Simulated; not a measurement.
Basis sets compared for Si(tBu)H3 (C₄H₁₂Si). The state is a singlet with charge 0. Geometry r2SCAN-D4/def2-SVP. The program on 4 threads of Arm Neoverse V2 on a shared host; times are rough, and most runs start from earlier orbitals.

```xyz
17

C    -0.023   -0.053    0.092
C    -0.510    0.951    1.147
C     1.245   -0.761    0.595
C    -1.122   -1.091   -0.183
Si    0.378    0.879   -1.523
H    -0.752    0.427    2.090
H     0.257    1.709    1.379
H    -1.421    1.481    0.822
H     2.059   -0.047    0.805
H     1.621   -1.498   -0.134
H     1.031   -1.304    1.534
H    -0.809   -1.831   -0.938
H    -2.053   -0.619   -0.539
H    -1.364   -1.644    0.743
H     0.862   -0.077   -2.569
H     1.444    1.903   -1.282
H    -0.843    1.574   -2.040
```

Another isomer (singlet) lies 1.45 eV lower at PBE0-D4/def2-TZVP; other spin states weren't run for this one.

Binding counts from free atoms (C triplet, Si triplet, H doublet) in the same basis, without a counterpoise term.

```tsv
level	functions	energy (Eh)	HOMO (eV)	LUMO (eV)	binding per atom (eV)	wall time
HF/STO-3G	41	-442.2316	-9.14	13.22	3.80	0.15 s
PBE-D4/def2-SVP	134	-448.5513	-6.63	0.21	3.90	1.4 s
PBE0-D4/def2-SVP	134	-448.6219	-7.87	1.05	3.88	1.6 s
```

Task: Estimate the rows for HF/def2-TZVP, PBE-D4/def2-TZVP (with forces), PBE0-D4/def2-TZVP.

Result: 
```
                         level  functions  energy (Eh)  HOMO (eV)  LUMO (eV)  binding per atom (eV)  wall time
                  HF/def2-TZVP        233    -447.4520     -10.82       3.37                   2.93      1.6 s
PBE-D4/def2-TZVP (with forces)        233    -448.8254      -6.68      -0.19                   3.88      2.5 s
             PBE0-D4/def2-TZVP        233    -448.8895      -7.88       0.62                   3.85      2.6 s
```
